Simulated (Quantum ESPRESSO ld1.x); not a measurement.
Values are calculated unless marked as measured or tabulated.
Q: The aim is neutral curium in [Rn] 5f7 6d1 7s2. This ld1.x (Quantum ESPRESSO 7.5) run was made with `OMP_NUM_THREADS=1 ld1.x < ld1.in > ld1.out`. Can the result be used? Name any fault.

```
 &input
    zed=96.0,
    iswitch=1,
    rel=2,
    dft='PZ',
    config='[Rn] 5f7 6d1 7s2 1s1',
    lsmall=.true.,
    prefix='ld1',
    max_out_wfc=37,
    file_charge='ld1.rho',
 /
```

Output (excerpt):

```
     Program LD1 v.7.5 starts

 %%%%%%%%%%%%%%%%%%%%%%%%%%%%%%%%%%%%%%%%%%%%%%%%%%%%%%%%%%%%%%%%%%%%%%%%%%%%%%
     Error in routine el_config (1):
     occupation wrong
 %%%%%%%%%%%%%%%%%%%%%%%%%%%%%%%%%%%%%%%%%%%%%%%%%%%%%%%%%%%%%%%%%%%%%%%%%%%%%%

     stopping ...
```

A: No (refused). The line at issue: config='[Rn] 5f7 6d1 7s2 1s1'. The program stops in el_config with "occupation wrong": the bracketed core already holds 1s. The sound input gives -31351.08 hartree.
